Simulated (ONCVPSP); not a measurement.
# magnesium: excitation energies, all-electron against ONCV

magnesium, optimised norm-conserving Vanderbilt (ONCV), made with ONCVPSP 4.0.1 (PBE, scalar-relativistic). Core [Ne], reference 3s2. Waves: 3s: rc 2.40 bohr, ncon 3, nbas 7, qcut 2.2 1/bohr, 2 projectors, debl 0.4 Ha; p scattering state at 0.23 Ha: rc 2.50 bohr, ncon 3, nbas 6, qcut 3.1 1/bohr, 1 projector. Local part: polynomial inside 1.95 bohr (lpopt 5, dvloc0 0 Ha). Core correction: none.

In the p channel the program set the typed energies aside and used 0.050 Ha.

Energies are relative to the spin-unpolarised reference configuration 3s2; without spin polarisation the order of configurations can differ from experiment. Not all tests gave a result: 1 of 4 tests not solved or not reliable.

```tsv
valence configuration	charge	ΔE all-electron (eV)	error AE − PS (meV)
3s1	+1	7.960	+5.6
3s1.5	+0.5	3.144	+0.1
3s1 3p1	0	3.491	+11
```

Levels in the configuration 3s1 3p1:

| level | all-electron (eV) | pseudo (eV) |
| --- | --- | --- |
| 3s | -5.671 | -5.651 |
| 3p | -2.071 | -2.075 |

Note: no bound ghost flagged; GHOST(+) flagged for s at 59.8 eV.

The ONCVPSP run behind this took 2.5 s of wall time on one thread (processor not recorded).
